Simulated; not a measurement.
Spin states of CuH, started from a rough parent molecule geometry. Each multiplicity (1, 3) was relaxed separately, from its own r2SCANh/def2-TZVP geometry; that of the singlet:

```xyz
2

Cu     0.3849     0.1235    -0.6117
H     -0.3849    -0.1235     0.6117
```

Charge 0. Energies are electronic, without zero-point terms. Runs at multiplicity 5 are not shown (unconverged, doubtful or too high), so this orders the listed states alone. The multiplicity alone is fixed; the spatial state is the one that the search reached.

Results with frozen-core MP2/def2-TZVP (restricted for the singlet, unrestricted otherwise):

| state | ΔE (kcal/mol) | <S²> of the reference | point group | bonding | Hessian |
|---|---|---|---|---|---|
| singlet | 0.0 | 0.00 | C∞v | same bonds | minimum |
| triplet | 95.6 | 2.00 | C∞v | same bonds | minimum |

- singlet: Distances (Å): Cu1–H2 1.447.
- triplet: Bond lengths (Å): Cu1–H2 1.510.

Frozen core orbitals: 5, fewer than the noble-gas cores hold.
